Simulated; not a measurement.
Computed with an electronic-structure code on PBE0-D4/def2-TZVP structures; ΔE is electronic, products minus reactants. CCSD(T)/CBS adds triple-zeta CCSD(T) − MP2 to the extrapolated MP2 energy (def2 sets, frozen cores). This one scheme is used for every species. DFT in def2-TZVPP. B3LYP here is the variant with VWN-RPA as its local correlation; programs differ in this. One conformer a species, not always the lowest.

Consider the hydrogenolysis of a B–N bond: `NB(O)CF` + H₂ → `OBCF` + NH₃.

`NB(O)CF`:

```xyz
10

N    -0.562    1.072   -0.666
B    -0.363   -0.123    0.036
O    -1.360   -0.978    0.431
C     1.110   -0.554    0.421
F     2.050    0.380   -0.023
H    -1.451    1.437   -0.958
H     0.225    1.643   -0.918
H    -2.245   -0.701    0.189
H     1.370   -1.523   -0.019
H     1.226   -0.654    1.506
```

H₂:

```xyz
2

H    -0.281   -0.007    0.246
H     0.281    0.007   -0.246
```

`OBCF`:

Z-matrix (Å, degrees):
```
C
B 1 1.572
F 1 1.389 2 112.6
H 1 1.098 2 110.8 3 -121.2
H 1 1.098 2 110.7 3 121.1
O 2 1.352 1 116.8 3 179.8
H 2 1.201 1 122.0 3 -0.2
H 6 0.960 2 113.6 1 180.0
```

NH₃:

Z-matrix (Å, degrees):
```
N
H 1 1.013
H 1 1.013 2 107.1
H 1 1.013 2 107.1 3 -114.5
```

| level | ΔE (kcal/mol) |
| --- | --- |
| B3LYP-D4 | 23.0 |
| ωB97X-V | 22.3 |
| ωB97M-V | 22.9 |
| B2PLYP | 22.1 |
| CCSD/def2-TZVPP | 21.5 |
| CCSD(T)/def2-TZVPP | 22.3 |
| SCS-MP2/def2-QZVPP | 22.2 |
| HF/CBS(def2) | 19.0 |

Task: What does CCSD(T)/CBS give? (Estimate.)

Result: The calculation gave: +22.4 kcal/mol. The listed levels differ from it by 0.6, -0.1, 0.5, -0.3, -0.9, -0.1, -0.2, -3.4 kcal/mol.

Largest T1 diagnostic among the species: 0.012.

In def2-TZVPP, CCSD(T) changes the Hartree–Fock value by +3.2 kcal/mol (the triples alone add +0.8 kcal/mol) and MP2 changes it by +4.4 kcal/mol. The D4 term adds +1.7 kcal/mol with B3LYP and +0.9 kcal/mol with PBE0; it sums over pairs of atoms, weighted by their polarisabilities, and B3LYP, whose exchange is more repulsive, gets the larger term.

CCSD(T)/CBS has its own doubt, a few kJ/mol and more with outer-core shells, so smaller differences from it don't rank the levels.

Wall-clock times of runs on species here (2 to 10 atoms): B97M-V/def2-TZVPP single point (3 runs), 0.15 to 8.5 s each on 2 threads; B3LYP-D4/def2-TZVPP single point (4 runs), 0.1 to 3.9 s each on 2 to 4 threads; CCSD(T)/def2-QZVPP single point (2 runs), 0.15 to 10 s each on 2 threads; wB97M-V/def2-TZVPP single point (4 runs), 0.15 to 9.5 s each on 2 to 4 threads; PBE0-D4/def2-TZVP relaxation (4 runs), 0.15 to 24 s each on 2 to 4 threads; CCSD(T)/def2-TZVPP single point (4 runs), 0.1 s to 1.9 min each on 2 to 4 threads. They ran on various AMD EPYC and Arm Neoverse processors (where recorded). Some hosts were shared with other jobs. The program was a development build.
